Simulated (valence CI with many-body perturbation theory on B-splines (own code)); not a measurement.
**E1 line list for Mc82+**

Method: configuration interaction combined with many-body perturbation theory (CI+MBPT): five valence electrons over a frozen Dirac-Fock core [Ar] 3d10, a basis of 9 s, 9 p, 8 d, 6 f, 3 g, 1 h functions for each j, with the one-electron correlation potential Σ1 (screened to all orders), the two-electron term Σ2, the three-electron term Σ3, Breit, model QED; selected single and double excitations, second order for the rest (own B-spline code, finite nucleus).

No measured spectrum was set against this ion. As an estimate, large intervals hold to a few tenths of a per cent, small ones and those within an open d or f shell to about a per cent. Among the levels kept, up to 620 cm⁻¹ of a level comes from second order outside the variational space, and about a tenth of that is noise between levels of different J, which matters for small intervals. The start configuration was taken from a lighter ion of the sequence.

Lines 101 to 150 of 233 in falling wavelength, among levels below 16193 × 10³ cm⁻¹, chosen from the strongest by gf and those to the six lowest levels. Wavelengths and rates use the calculated energies. Electric multipoles are in the length gauge, E1 and E2 with the static RPA response of the core. Weak lines are less certain than strong ones. Lines between different terms over intervals too small for the method are left out, as are lines whose strength nearly cancels. Where a level lies close to another of its J and parity, the split of strength between their lines is uncertain. The highest levels of a list are the least certain.

Levels are named by their leading jj configuration (3d3/2^4 stands for four electrons in 3d with j = 3/2), which in mixed levels can hold well under half, so a name can repeat and another be missing. Letters in brackets count levels of one name in rising energy.

| λ vac (Å) | Upper | Lower | A (s⁻¹) | S (a.u.) with core polarisation | S without |
| --- | --- | --- | --- | --- | --- |
| 23.87 | (4s^2 4p1/2^2 4d5/2) J=5/2 | (4s^2 4p1/2^2 4p3/2) J=3/2 | 2.55e+12 | 1.03e-01 | 1.06e-01 |
| 23.85 | (4s^2 4p1/2 4p3/2 4f5/2) J=1/2 | (4s^2 4p1/2 4p3/2 4d3/2) J=1/2 [b] | 1.29e+12 | 1.73e-02 | 1.79e-02 |
| 23.80 | (4s 4p1/2^2 4p3/2 4d5/2) J=3/2 [b] | (4s 4p1/2^2 4p3/2^2) J=3/2 | 3.20e+11 | 8.52e-03 | 8.83e-03 |
| 23.78 | (4s^2 4p1/2 4p3/2 4f5/2) J=1/2 | (4s^2 4p1/2 4p3/2 4d3/2) J=3/2 [b] | 2.81e+11 | 3.73e-03 | 3.87e-03 |
| 23.77 | (4s^2 4p1/2 4p3/2 4d5/2) J=3/2 [b] | (4s^2 4p1/2 4p3/2^2) J=1/2 | 2.53e+12 | 6.71e-02 | 6.95e-02 |
| 23.76 | (4s^2 4p1/2 4d3/2 4d5/2) J=3/2 [a] | (4s^2 4p1/2 4p3/2 4d3/2) J=1/2 [a] | 5.81e+11 | 1.54e-02 | 1.60e-02 |
| 23.76 | (4s^2 4p1/2 4d3/2 4d5/2) J=5/2 [b] | (4s^2 4p1/2 4p3/2 4d3/2) J=3/2 [b] | 3.17e+12 | 1.26e-01 | 1.30e-01 |
| 23.75 | (4s^2 4p1/2 4d3/2 4d5/2) J=3/2 [a] | (4s^2 4p1/2 4p3/2 4d3/2) J=3/2 [a] | 1.70e+12 | 4.49e-02 | 4.66e-02 |
| 23.74 | (4s 4p1/2^2 4p3/2 4d5/2) J=3/2 [b] | (4s 4p1/2^2 4p3/2^2) J=1/2 | 2.12e+12 | 5.60e-02 | 5.80e-02 |
| 23.73 | (4s^2 4p1/2 4d3/2 4d5/2) J=3/2 [b] | (4s^2 4p1/2 4p3/2 4d3/2) J=1/2 [b] | 2.55e+12 | 6.73e-02 | 6.98e-02 |
| 23.69 | (4s^2 4p1/2 4p3/2 4d5/2) J=1/2 | (4s^2 4p1/2 4p3/2^2) J=1/2 | 3.04e+12 | 3.99e-02 | 4.14e-02 |
| 23.66 | (4s^2 4p1/2 4d3/2 4d5/2) J=3/2 [a] | (4s^2 4p1/2 4p3/2 4d3/2) J=5/2 [a] | 3.04e+11 | 7.95e-03 | 8.26e-03 |
| 23.63 | (4s 4p1/2^2 4p3/2 4d5/2) J=7/2 [a] | (4s 4p1/2^2 4p3/2^2) J=5/2 | 2.39e+12 | 1.25e-01 | 1.29e-01 |
| 23.62 | (4s^2 4p1/2 4d3/2 4d5/2) J=1/2 | (4s^2 4p1/2 4p3/2 4d3/2) J=1/2 [a] | 2.34e+12 | 3.04e-02 | 3.16e-02 |
| 23.61 | (4s^2 4p1/2 4d3/2 4d5/2) J=1/2 | (4s^2 4p1/2 4p3/2 4d3/2) J=3/2 [a] | 6.33e+11 | 8.23e-03 | 8.54e-03 |
| 23.59 | (4s 4p1/2^2 4p3/2 4d5/2) J=5/2 [b] | (4s 4p1/2^2 4p3/2^2) J=3/2 | 4.15e+12 | 1.62e-01 | 1.67e-01 |
| 23.58 | (4s^2 4p1/2 4p3/2 4d5/2) J=5/2 [b] | (4s^2 4p1/2 4p3/2^2) J=5/2 | 7.53e+11 | 2.92e-02 | 3.03e-02 |
| 23.49 | (4s 4p1/2^2 4p3/2 4d5/2) J=3/2 [a] | (4s 4p1/2^2 4p3/2^2) J=5/2 | 3.64e+11 | 9.31e-03 | 9.66e-03 |
| 23.40 | (4s^2 4p1/2 4p3/2 4d5/2) J=7/2 [b] | (4s^2 4p1/2 4p3/2^2) J=5/2 | 4.41e+12 | 2.23e-01 | 2.32e-01 |
| 23.23 | (4s^2 4p1/2 4p3/2 4f5/2) J=7/2 [b] | (4s^2 4p1/2 4p3/2 4d3/2) J=7/2 | 1.31e+11 | 6.49e-03 | 6.72e-03 |
| 23.20 | (4s^2 4p1/2 4p3/2 4d3/2) J=5/2 [b] | (4s^2 4p1/2^2 4f7/2) J=7/2 | 1.68e+07 | 6.22e-07 | 6.73e-07 |
| 23.19 | (4s^2 4p1/2 4p3/2 4d5/2) J=5/2 [b] | (4s^2 4p1/2 4p3/2^2) J=3/2 | 4.36e+12 | 1.61e-01 | 1.67e-01 |
| 23.19 | (4s^2 4p1/2 4p3/2 4d5/2) J=3/2 [b] | (4s^2 4p1/2 4p3/2^2) J=5/2 | 3.14e+11 | 7.74e-03 | 8.03e-03 |
| 23.14 | (4s 4p1/2^2 4p3/2 4d5/2) J=7/2 [b] | (4s 4p1/2^2 4p3/2^2) J=5/2 | 1.80e+12 | 8.81e-02 | 9.13e-02 |
| 23.07 | (4s^2 4p1/2^2 4f5/2) J=5/2 | (4s^2 4p1/2^2 4d3/2) J=3/2 | 1.91e+12 | 6.95e-02 | 7.21e-02 |
| 23.06 | (4s^2 4p1/2 4d3/2 4d5/2) J=7/2 [b] | (4s^2 4p1/2 4p3/2 4d3/2) J=5/2 [b] | 4.46e+12 | 2.16e-01 | 2.24e-01 |
| 23.01 | (4s^2 4p1/2 4p3/2 4f5/2) J=5/2 [a] | (4s^2 4p1/2 4p3/2 4d3/2) J=3/2 [a] | 2.57e+12 | 9.29e-02 | 9.63e-02 |
| 22.93 | (4s^2 4p1/2 4p3/2 4f5/2) J=7/2 [a] | (4s^2 4p1/2 4p3/2 4d3/2) J=5/2 [a] | 3.10e+12 | 1.47e-01 | 1.53e-01 |
| 22.92 | (4s^2 4p1/2 4p3/2 4f5/2) J=3/2 [a] | (4s^2 4p1/2 4p3/2 4d3/2) J=1/2 [a] | 1.81e+12 | 4.31e-02 | 4.47e-02 |
| 22.91 | (4s^2 4p1/2 4p3/2 4f5/2) J=3/2 [a] | (4s^2 4p1/2 4p3/2 4d3/2) J=3/2 [a] | 1.77e+11 | 4.20e-03 | 4.36e-03 |
| 22.81 | (4s^2 4p1/2 4p3/2 4d5/2) J=3/2 [b] | (4s^2 4p1/2 4p3/2^2) J=3/2 | 1.83e+09 | 4.29e-05 | 4.44e-05 |
| 22.81 | (4s^2 4p1/2 4p3/2 4f5/2) J=7/2 [b] | (4s^2 4p1/2 4p3/2 4d3/2) J=5/2 [a] | 6.45e+10 | 3.02e-03 | 3.13e-03 |
| 22.74 | (4s^2 4p1/2 4p3/2 4d5/2) J=1/2 | (4s^2 4p1/2 4p3/2^2) J=3/2 | 2.94e+11 | 3.41e-03 | 3.54e-03 |
| 22.70 | (4s^2 4p1/2 4p3/2 4f5/2) J=5/2 [b] | (4s^2 4p1/2 4p3/2 4d3/2) J=5/2 [a] | 3.59e+11 | 1.24e-02 | 1.29e-02 |
| 22.54 | (4s^2 4p1/2 4p3/2 4f5/2) J=9/2 | (4s^2 4p1/2 4p3/2 4d3/2) J=7/2 | 4.49e+12 | 2.54e-01 | 2.64e-01 |
| 22.33 | (4s 4p1/2^2 4p3/2 4d5/2) J=5/2 [b] | (4s 4p1/2^2 4p3/2^2) J=5/2 | 1.52e+11 | 5.02e-03 | 5.22e-03 |
| 22.30 | (4s^2 4p1/2 4p3/2 4f5/2) J=3/2 [b] | (4s^2 4p1/2 4p3/2 4d3/2) J=3/2 [a] | 2.65e+11 | 5.80e-03 | 6.02e-03 |
| 21.98 | (4s^2 4p1/2 4p3/2 4d3/2) J=5/2 [a] | (4s^2 4p1/2^2 4f5/2) J=5/2 | 2.05e+04 | 6.46e-10 | 1.13e-09 |
| 21.98 | (4s^2 4p1/2 4d3/2 4d5/2) J=5/2 [b] | (4s^2 4p1/2 4p3/2 4d3/2) J=5/2 [a] | 1.02e+11 | 3.21e-03 | 3.34e-03 |
| 21.92 | (4s^2 4p1/2 4d3/2 4d5/2) J=7/2 [b] | (4s^2 4p1/2 4p3/2 4d3/2) J=7/2 | 1.98e+11 | 8.22e-03 | 8.54e-03 |
| 21.90 | (4s^2 4p1/2 4p3/2 4d3/2) J=3/2 [a] | (4s^2 4p1/2^2 4f5/2) J=5/2 | 3.29e+08 | 6.82e-06 | 7.07e-06 |
| 21.60 | (4s^2 4p1/2 4p3/2 4d3/2) J=7/2 | (4s^2 4p1/2^2 4f5/2) J=5/2 | 1.91e+09 | 7.58e-05 | 7.95e-05 |
| 21.54 | (4s^2 4p1/2 4d3/2 4d5/2) J=7/2 [b] | (4s^2 4p1/2 4p3/2 4d3/2) J=5/2 [a] | 1.83e+11 | 7.21e-03 | 7.49e-03 |
| 21.20 | (4s^2 4p1/2 4p3/2^2) J=3/2 | (4s^2 4p1/2^2 4d5/2) J=5/2 | 7.32e+06 | 1.38e-07 | 1.53e-07 |
| 20.88 | (4s^2 4p1/2 4p3/2^2) J=5/2 | (4s^2 4p1/2^2 4d5/2) J=5/2 | 9.71e+08 | 2.62e-05 | 2.73e-05 |
| 20.60 | (4s^2 4p1/2 4p3/2 4d3/2) J=5/2 [b] | (4s^2 4p1/2^2 4f5/2) J=5/2 | 1.12e+08 | 2.89e-06 | 3.08e-06 |
| 20.45 | (4s^2 4p1/2 4p3/2 4d3/2) J=3/2 [b] | (4s^2 4p1/2^2 4f5/2) J=5/2 | 5.34e+08 | 9.01e-06 | 9.37e-06 |
| 17.97 | (4s^2 4p1/2 4p3/2 4d5/2) J=7/2 [a] | (4s^2 4p1/2^2 4f7/2) J=7/2 | 1.50e+06 | 3.43e-08 | 3.17e-08 |
| 17.70 | (4s^2 4p1/2 4p3/2 4d5/2) J=9/2 | (4s^2 4p1/2^2 4f7/2) J=7/2 | 1.59e+09 | 4.35e-05 | 4.55e-05 |
| 17.53 | (4s^2 4p1/2 4p3/2 4d5/2) J=5/2 [a] | (4s^2 4p1/2^2 4f7/2) J=7/2 | 4.78e+07 | 7.63e-07 | 7.85e-07 |

Run time: the run behind this took 3.9 min of wall time on one thread of Arm Neoverse V1. The host was shared, so the time is rough.
